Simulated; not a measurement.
The multiplicity was assumed; other spin states weren't computed. def2 core potentials replace the inner electrons of Pt.

[Pt(mnt)2] (charge 0, multiplicity 1)

Level of theory: PBE0-D3(BJ)/def2-SVPD // r2SCAN-D4/def2-SVP.

```
Property              Result
-------------  -------------
HOMO                -7.99 eV
dipole moment         0.01 D
LUMO                -5.99 eV
HOMO–LUMO gap        2.00 eV
total energy   -2233.9931 Ha
```

Bonded distances (Å): Pt1–S5 2.290, Pt1–S7 2.290, Pt1–S13 2.290, Pt1–S15 2.290, N2–C3 1.167, C3–C4 1.421, C4–S5 1.712, C4–C6 1.407, C6–S7 1.712, C6–C8 1.421, C8–N9 1.167, N10–C11 1.167, C11–C12 1.421, C12–S13 1.712, C12–C14 1.407, C14–S15 1.712, C14–C16 1.421, C16–N17 1.167. Angles (°): S5–Pt1–S7 89.0, S5–Pt1–S13 179.9, S5–Pt1–S15 91.0, S7–Pt1–S13 91.0, S7–Pt1–S15 179.9, S13–Pt1–S15 89.0, N2–C3–C4 179.0, C3–C4–S5 117.0, C3–C4–C6 121.3, S5–C4–C6 121.8, Pt1–S5–C4 103.7, C4–C6–S7 121.8, C4–C6–C8 121.2, S7–C6–C8 117.0, Pt1–S7–C6 103.7, C6–C8–N9 179.0, N10–C11–C12 179.0, C11–C12–S13 117.0, C11–C12–C14 121.3, S13–C12–C14 121.8, Pt1–S13–C12 103.7, C12–C14–S15 121.8, C12–C14–C16 121.3, S15–C14–C16 117.0, Pt1–S15–C14 103.7, C14–C16–N17 179.0.
Charge 0, spin multiplicity 1.
